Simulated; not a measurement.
An input meant for SnH2MeI (CH5ISn) (charge 0, singlet; scaled by 1.25).

```yaml
crystal:
  periodic: [false, false, false]
  atoms:
    - {symbol: Sn, position_ang: [0.701486, -0.827808, 0.502942]}
    - {symbol: H, position_ang: [0.655219, -0.955039, 2.638951]}
    - {symbol: H, position_ang: [2.702432, -0.973783, -0.242657]}
    - {symbol: C, position_ang: [-0.610648, 1.306682, -0.442028]}
    - {symbol: H, position_ang: [-0.032946, 2.458802, 0.035817]}
    - {symbol: H, position_ang: [-1.921314, 1.249878, -0.037636]}
    - {symbol: H, position_ang: [-0.558934, 1.303167, -1.813854]}
    - {symbol: I, position_ang: [-0.935295, -3.561899, -0.641536]}
basis:
  gaussian: {orbitals: def2-SVPD}
total_charge: -2
magnetization: {spin_polarized: true, initial_magnetization: 0}
hamiltonian: {xc: {name: CAM-B3LYP}, dispersion: d3bj}
scf: {lower_state_search: off}
```

```sh
$ dft run in.yaml --threads 4 --pin off --events-out ev --progress --plain --max-ram 3916MiB
```

It prints (some lines left out):

```
Functional definition: CAM-B3LYP
  name "CAM-B3LYP"
  cite "Yanai, Tew & Handy, Chem. Phys. Lett. 393, 51 (2004) doi:10.1016/j.cplett.2004.06.011"
  cite "Iikura, Tsuneda, Yanai & Hirao, J. Chem. Phys. 115, 3540 (2001) doi:10.1063/1.1383587"
  cite "Becke, Phys. Rev. A 38, 3098 (1988) doi:10.1103/PhysRevA.38.3098"
  cite "Lee, Yang & Parr, Phys. Rev. B 37, 785 (1988) doi:10.1103/PhysRevB.37.785"
  cite "Vosko, Wilk & Nusair, Can. J. Phys. 58, 1200 (1980) doi:10.1139/p80-159"
  parameter alpha = 0.19
  parameter beta = 0.46
  parameter omega = 0.33/bohr
  parameter ac = 0.81
  # Exact exchange under (alpha + beta erf(omega r))/r, Becke's under what is left of 1/r.
  exchange = (1 - alpha - beta)*b88_x + beta*b88_x_sr(omega) + alpha*exact_x + beta*exact_x_lr(omega)
  correlation = (1 - ac)*vwn5_c + ac*lyp_c
these checks for a lower state are left out or cut short: stability, starts, cluster_reference, orbital_swaps, neighbouring_geometries, increment
1471 factors; integrals over basis functions are off by at most 1.1e-3 eV
498 factors; integrals over basis functions are off by at most 3.6e-5 eV
mean field evaluation 1: about -15042.2575 eV, gradient 1.6e1 eV
mean field evaluation 2: about -15042.4261 eV, gradient 1.7e1 eV
mean field evaluation 4: about -15044.3611 eV, gradient 1.1e0 eV
mean field evaluation 8: about -15044.3890 eV, gradient 3.9e-2 eV
mean field evaluation 16: about -15044.3891 eV, gradient 1.2e-4 eV
mean field -15044.38907768 eV, -552.8711011516 hartree, gradient 6.1e-6 eV, S^2 0.000000; 0 other end points of the search recorded, 0 dependent functions left out
reference -15044.38922769 eV, -552.8711066645 hartree; 30, 30 occupied and 97, 97 virtual orbitals, 1471 factors
Total energy: -15044.57248721 eV, -552.8778413274 hartree
Checks for a lower state left out: stability, starts, cluster_reference, orbital_swaps, neighbouring_geometries, increment
```

In this input the charge is far from what the species holds (-2 typed, 0 meant). The calculation finished and met its thresholds. The result belongs to that input, not to the species as meant.

In the def2 sets I, Sn take a core potential; there is no spin–orbit coupling. A multiply charged anion in the gas phase is held together partly by the finite basis.

Time and hardware: the calculation behind this (8 atoms in its input) needed 2.6 s of wall time on 4 threads of Arm Neoverse V2. The host was shared, and the program was a development build.
